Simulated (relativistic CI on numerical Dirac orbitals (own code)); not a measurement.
# Sensitivity of the levels of Cn LVI to α and to the nuclear radius

Calculated at this level of theory: Dirac-Coulomb-Breit CI, separate exchange-only KLI orbitals for each configuration, derivatives by finite differences, unscaled Slater integrals, QED left out (own radial code, finite nucleus).

Configurations in the expansion (outside the closed core [Ar] 3d10): 4s²4p⁶4d¹⁰4f¹¹, 4s²4p⁶4d⁹4f¹², 4s²4p⁶4d⁸4f¹³, 4s²4p⁶4d¹⁰4f¹⁰5s, 4s²4p⁶4d¹⁰4f⁹5s², 4s²4p⁵4d¹⁰4f¹², 4s²4p⁴4d¹⁰4f¹³, 4s4p⁶4d¹⁰4f¹². Levels of other configurations are missing.

With x = (α/α₀)² − 1 an excitation energy changes as ω = ω₀ + qx; K = 2q/ω₀ is the relative enhancement. Terms are leading LS components, so labels can repeat. The field-shift factor is F = δν/δ⟨r²⟩ for the transition from the lowest level.

Lowest level 4s²4p⁶4d¹⁰4f¹¹ ⁴I°15/2.

| Level | ω₀ (cm⁻¹) | q (cm⁻¹) | K | F (GHz/fm²) |
| --- | --- | --- | --- | --- |
| 4s²4p⁶4d¹⁰4f¹¹ ²G°9/2 | 47816 | 271.9 | 0.0114 | 3.16 |
| 4s²4p⁶4d¹⁰4f¹¹ ²H°11/2 | 69493 | 2731 | 0.0786 | 5.89 |
| 4s²4p⁶4d¹⁰4f¹¹ ²P°3/2 | 79581 | 2778 | 0.0698 | 6.34 |
| 4s²4p⁶4d¹⁰4f¹¹ ²D°5/2 | 143377 | 8600 | 0.12 | 13.1 |
| 4s²4p⁶4d¹⁰4f¹¹ ²F°7/2 | 178539 | 13480 | 0.151 | 18.1 |
| 4s²4p⁶4d¹⁰4f¹¹ ⁴I°13/2 | 297722 | 288200 | 1.94 | 116 |
| 4s²4p⁶4d¹⁰4f¹¹ ²H°9/2 | 344027 | 290000 | 1.69 | 119 |
| 4s²4p⁶4d¹⁰4f¹¹ ²H°11/2 | 356290 | 287500 | 1.61 | 120 |
| 4s²4p⁶4d¹⁰4f¹¹ ⁴F°7/2 | 361040 | 290200 | 1.61 | 121 |
| 4s²4p⁶4d¹⁰4f¹¹ ²K°15/2 | 366909 | 278300 | 1.52 | 118 |
| 4s²4p⁶4d¹⁰4f¹¹ ⁴S°3/2 | 369471 | 292800 | 1.59 | 122 |
| 4s²4p⁶4d¹⁰4f¹¹ ⁴G°9/2 | 392299 | 292600 | 1.49 | 124 |
| 4s²4p⁶4d¹⁰4f¹¹ ²D°5/2 | 398619 | 288100 | 1.45 | 123 |

At this charge energies of transitions that change n are usually good to better than 1 %, and those within a shell (Δn = 0) to a few per cent.
